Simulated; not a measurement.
Reactions of C2H8BNO (`COB(C)N`).

Calculated with an electronic-structure code (gas phase, PBE0-D4/def2-TZVP geometries, no zero-point term in ΔE). CBS: MP2 limit from def2 TZ/QZ plus the TZ coupled-cluster correction, frozen cores. This one scheme is used for every species. Elements past krypton have def2 core potentials. For In, Se, Sn outer-core shells are correlated without core-valence functions, which leaves a few kJ/mol of doubt a bond. Scalar relativity is left out up to krypton. Each species was taken in one conformer, which may not be the lowest.

Question: Order these by ΔE at CCSD(T)/CBS, lowest first. (An estimate is asked.)
A. `COB(C)N` + `BN[SiH](C)Cl` → `BNB(C)N` + `CO[SiH](C)Cl`
B. `COB(C)N` + H₂Se → `COB(C)[SeH]` + NH₃
C. `COB(C)N` + `CNCNC` → `CNB(C)N` + `CNCOC`
D. `COB(C)N` + `CB[SiH2]O` → `CB(N)[SiH2]O` + `CBOC`
E. `COB(C)N` + `[SiH3][SnH2][Cl]` → `COB(N)[SiH3]` + `[CH3][SnH2][Cl]`
F. `COB(C)N` + `COC1CO1` → `COB(C)OC` + `NC1CO1`
G. `COB(C)N` + `CB[SiH2]S` → `COB(N)S` + `CB[SiH2]C`
H. `COB(C)N` + `C[O][In]([NH2])[NH2]` → `COB(N)N` + `C[O][In]([CH3])[NH2]`

Answer: H (-59.3 kJ/mol), D (-38.9 kJ/mol), F (-28.0 kJ/mol), A (-12.3 kJ/mol), G (+13.5 kJ/mol), C (+21.6 kJ/mol), B (+29.8 kJ/mol), E (+58.1 kJ/mol).

Largest T1 diagnostic: 0.015, for `C[O][In]([NH2])[NH2]`.

Wall times of runs on species here: PBE0-D4/def2-TZVP vibrational analysis (15 runs), 4.5 s to 3.6 min each. They ran on 2 to 4 threads of various AMD EPYC and Arm Neoverse processors (where recorded), plus one NVIDIA H100 GPU for one of the runs. Some shared hosts and GPUs; development build.
